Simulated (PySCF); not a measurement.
In(Cl)2(OH)(OH2) (Cl2H3InO2), SMILES O.[OH][In]([Cl])[Cl] (of its parts, which are bonded in the computed structure), neutral, multiplicity 1.

Geometry: PBE0-D3(BJ)/def2-SVP. The def2 effective core potentials stand for the cores of In; spin–orbit coupling is left out. The values are those of a single conformer.

Two levels are set side by side: TDA-PBE/def2-SVPD (PySCF) and TDA-CAM-B3LYP/def2-SVPD (PySCF). Vertical, same geometry. The lowest singlet is HOMO→LUMO 96 % with PBE and HOMO→LUMO 74 %, HOMO−3→LUMO 15 % with the other functional; states are paired by order. Differences are taken from unrounded values.

| quantity | TDA-CAM-B3LYP | TDA-PBE | TDA-PBE minus TDA-CAM-B3LYP |
|---|---|---|---|
| lowest singlet excitation (eV) | 5.63 | 4.44 | -1.19 |
| lowest triplet excitation (TDA) (eV) | 5.20 | 4.13 | -1.06 |
| first bright state (f over 0.05) (eV) | 5.80 | 5.76 | -0.04 |
| its oscillator strength | 0.05 | 0.08 | 0.02 |

A lower first singlet is the usual sign of a functional without exact exchange. Differences between two approximate levels are no errors against the true value.

Rough cost on one machine, each run with all the roots and properties that it gave: TDA-CAM-B3LYP against TDA-PBE about 4 times.
